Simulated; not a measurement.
Basis sets compared for cyclo-(Cl2SnNMe)2 (C2H6Cl4N2Sn2). Charge 0, multiplicity 1. Geometry r2SCAN-D4/def2-SVP. The program on 2 threads of AMD EPYC 7R13 on a shared host and a share (18 GiB) of an NVIDIA H100 80GB HBM3; times are rough, and most runs start from earlier orbitals.

```xyz
16

Sn   -1.296   -0.498   -0.596
Cl   -1.395   -1.334   -2.791
Cl   -3.488   -0.666    0.208
N    -0.373    1.302   -0.297
C    -0.541    2.575   -0.970
Sn    1.231    0.523    0.702
Cl    1.627    1.399    2.836
Cl    3.324    0.572   -0.367
N     0.165   -1.221    0.638
C     0.561   -2.582    0.937
H    -0.053    2.627   -1.961
H    -1.613    2.798   -1.110
H    -0.136    3.394   -0.351
H     1.150   -2.616    1.870
H    -0.327   -3.212    1.112
H     1.163   -3.061    0.141
```

In the def2 sets Sn takes a core potential; there is no spin–orbit coupling. Single mean-field runs in def2-TZVP are fitted with def2-universal-jkfit.

Binding counts from free atoms (Sn triplet, Cl doublet, N quartet, C triplet, H doublet) in the same basis, without a counterpoise term.

| level | functions | energy (Eh) | HOMO (eV) | LUMO (eV) | binding per atom (eV) | wall time |
| --- | --- | --- | --- | --- | --- | --- |
| PBE-D4/def2-SVP | 210 | -2457.1977 | -5.56 | -3.76 | 3.56 | 5.5 s |
| PBE0-D4/def2-SVP | 210 | -2457.3821 | -7.00 | -2.99 | 3.47 | 10 s |

Problem. Estimate the rows for PBE-D4/def2-TZVP (with forces), PBE0-D4/def2-TZVP (with forces).

Solution. 
```
                          level  functions  energy (Eh)  HOMO (eV)  LUMO (eV)  binding per atom (eV)  wall time
 PBE-D4/def2-TZVP (with forces)        408   -2458.0803      -5.80      -3.96                   3.56      6.5 s
PBE0-D4/def2-TZVP (with forces)        408   -2458.2528      -7.16      -3.14                   3.47      4.9 s
```
